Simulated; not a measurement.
In(OEt2)F3 (C₄H₁₀F₃InO). Total charge 0; singlet. Geometry PBE-D4/def2-SVP, basis def2-TZVP.

```xyz
19

In   -1.946   -0.239    1.439
O    -0.129   -0.196    0.078
C     0.193    1.161   -0.351
C    -0.858    1.613   -1.345
C     0.982   -0.970    0.622
C     1.823   -1.583   -0.482
H     1.203    1.142   -0.809
H     0.219    1.804    0.556
H    -0.810    1.014   -2.275
H    -1.883    1.510   -0.928
H    -0.696    2.679   -1.601
H     1.577   -0.314    1.295
H     0.494   -1.750    1.240
H     2.316   -0.818   -1.115
H     2.622   -2.207   -0.033
H     1.203   -2.232   -1.132
F    -1.263    1.257    2.546
F    -1.609   -2.087    2.070
F    -3.440    0.217    0.225
```

```json
{"run": "A", "HOMO (eV)": "-7.59", "LUMO (eV)": "-3.19"}
{"run": "B", "HOMO (eV)": "-9.20", "LUMO (eV)": "-2.22"}
{"run": "C", "HOMO (eV)": "-9.44", "LUMO (eV)": "-2.08"}
{"run": "D", "HOMO (eV)": "-13.18", "LUMO (eV)": "1.20"}
{"run": "E", "HOMO (eV)": "-7.72", "LUMO (eV)": "-3.61"}
{"run": "F", "HOMO (eV)": "-7.94", "LUMO (eV)": "-2.95"}
```

In the def2 sets In takes a core potential; there is no spin–orbit coupling.

**Question.** The runs used HF, LDA (SPW92), PBE, PBE0, r2SCAN, r2SCAN0. Estimate which is which.

**Answer.** A PBE (0 % exact exchange); B PBE0 (25 % exact exchange); C r2SCAN0 (25 % exact exchange); D HF (100 % exact exchange); E LDA (SPW92) (0 % exact exchange); F r2SCAN (0 % exact exchange). Exact exchange lowers occupied and raises empty levels; among semilocal functionals meta-GGAs tend to open the gap a little, and such runs are hard to tell apart. The gap grows from 4.12 eV (LDA (SPW92)) to 14.38 eV (HF).

Time and hardware: 6 timed runs behind this (inputs of 19 atoms) needed 1.8 to 2.6 s of wall time each (median 2.3 s), on one NVIDIA H100 GPU, with 2 threads of AMD EPYC 7R13. For example: PBE-D4/def2-TZVP single point, 2.5 s. Launch command: `dft run in.yaml --threads 2 --pin off --events-out ev --progress --plain --max-ram 31744MiB --backend cuda --devices 0, --max-vram 18GiB`. The hosts and some GPUs were shared with other jobs. The program was a development build.
